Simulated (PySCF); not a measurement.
Isomers C₇H₈F₂:

A. SMILES FC(/C=C\CC=C)=C\F
B. SMILES CC1=CC(F)=CC[C@@H]1F
C. `C=CCC1=CC(F)(F)C1`
D. SMILES C#CCC(=C)CC(F)F

Spectrum 1. ¹³C{¹H} NMR (computed): δ 149.0 (C), 124.9 (CH2), 123.8 (CH), 87.8 (C), 76.9 (CH), 50.6 (CH2), 27.1 (CH2).

Spectrum 2. ¹³C{¹H} NMR (computed): δ 164.4 (C), 143.1 (CH), 137.1 (CH), 125.5 (CH2), 121.8 (C), 49.2 (CH2), 41.8 (CH2).

Spectrum 3. ¹³C{¹H} NMR (computed): δ 159.7 (C), 148.6 (CH), 143.8 (CH), 140.1 (CH), 122.7 (CH2), 120.1 (CH), 40.6 (CH2).

Spectrum 4. ¹³C{¹H} NMR (computed): δ 166.8 (C), 143.9 (C), 128.2 (CH), 105.2 (CH), 89.0 (CH), 33.7 (CH2), 24.7 (CH3).

- geometry from GFN2-xTB
- GIAO PBE0/pcSseg-1 shieldings
- code: PySCF 2.14.0 with density-fitted response routines
- averaged over atoms made equivalent by symmetry, fast rotation or ring inversion, no solvent, one conformer, relativity neglected

δ = σ(ref) − σ, references computed at the same level: TMS for ¹³C (σref 186.93). Splittings of carbon signals by F and P are missing where no couplings were computed. Shifts are as computed. Against solution values, carbons near 30 ppm lie about +3 ppm off and those near 130 ppm about +5 ppm. Of 1309 compounds with measured shifts, 239 miss one by over three times the rms of a fit or turn the order of signals round; such compounds aren't used in these exercises.

Q: Which spectrum belongs to which compound?

A: 1–D, 2–C, 3–A, 4–B.

- Spectrum 1 (D): 7 ¹³C signals; δC 149.0 is a fully substituted alkene carbon; δC 124.9 is a terminal =CH2 carbon.
- Spectrum 2 (C): 7 ¹³C signals; δC 164.4 is a fully substituted alkene carbon; δC 143.1 is an alkene CH.
- Spectrum 3 (A): 7 ¹³C signals; δC 159.7 is a fully substituted alkene carbon; δC 148.6 is an alkene CH.
- Spectrum 4 (B): 7 ¹³C signals; δC 143.9 is a fully substituted alkene carbon; δC 128.2 is an alkene CH.

Run times: 4 timed runs behind this (PBE0/pcSseg-1 NMR shielding; inputs of 17 atoms) took 34 to 60 s of wall time each, on one thread of various Arm Neoverse processors. The hosts were shared with other jobs.
